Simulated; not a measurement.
Polarisability of the iodine ion I+, [Kr] 4d10 5s2 5p4, at imaginary frequency. All-electron calculation, scalar-relativistic Kohn-Sham, exchange-only LDA, spin-polarised, spherical densities, finite nucleus; open shells are filled with parallel spins first (spin-orbit coupling, left out, can overturn this in heavy ions); Fermi nuclear charge, rms radius 4.75 fm. Program: a radial shooting solver on a logarithmic mesh with Libxc functionals. Response by self-consistent Sternheimer equations with the Hartree and adiabatic exchange-only LDA kernel, the relativistic mass of each level held fixed and spin-orbit coupling left out.

w (hartree)  alpha1(iw) (bohr^3)
0.00266                    21.20
0.0143                     21.18
0.0360                     21.09
0.0697                     20.79
0.118                      20.06
0.186                      18.62
0.280                      16.23
0.413                      12.97
0.605                      9.348
0.892                      6.079
1.35                       3.620
2.12                       1.992
3.59                      0.9669
6.94                      0.3552
17.5                     0.07751

Static values: alpha1 = 21.20 bohr^3 (3.142 angstrom^3; uncoupled 35.09). C6 = 185.5, triple-dipole C9 = 2810 atomic units. One-pole (London) frequency 4 C6 / (3 alpha1^2) = 0.550 hartree, against 0.489 for minus the highest occupied eigenvalue.

The calculation behind this took 1.2 s (wall time) on one thread (processor not recorded).
